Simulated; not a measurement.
Lv8+, configuration [Rn] 5f(5/2: 6, 7/2: 7) 6d(3/2: 4, 5/2: 5) (not the ground configuration). Calculated with a radial shooting solver on a logarithmic mesh with Libxc functionals: Dirac Kohn-Sham, relativistic LDA (MacDonald-Vosko exchange, VWN5 correlation), spin-unpolarised, spherical densities, finite nucleus; Fermi nuclear charge, rms radius 6.12 fm (estimated from 0.836 A^(1/3) + 0.57 fm).

Normalised radial functions P(r) = r R(r) (large component), r in bohr:

```
   r/bohr * 6p3/2, o 6d5/2 (the largest magnitude, 1.15, reaches the edge; | marks zero, & curves that meet)
0.0004337                             &
0.0006734                             &
 0.001037                             &
 0.001611                             &
 0.002481                             &
 0.003852                             o*
 0.005934                             o *
 0.009213                             o  *
  0.01419                             |o   *
  0.02204                             | o   *
  0.03394                             |   &
   0.0527                           * |     o
  0.08118                     *       |     o
    0.126                           o*|
   0.1942                    o        |          *
   0.3015                          *  |o
   0.4643              *              |            o
    0.721                        o    |              *
    1.111     o                       |                          *
    1.724             o               |         *
    2.656                          o  |*
    4.124                             &
```

6p3/2: eigenvalue -184.78 eV, 4 radial nodes at r = 0.0466, 0.129, 0.285, 0.601 bohr, <r> = 1.07 bohr, 90 % of the charge inside 1.51 bohr. 6d5/2: eigenvalue -121.87 eV, 3 radial nodes at r = 0.116, 0.291, 0.666 bohr, <r> = 1.31 bohr, 90 % of the charge inside 1.86 bohr.

Run time: the calculation behind this needed 0.27 s on one thread (processor not recorded).
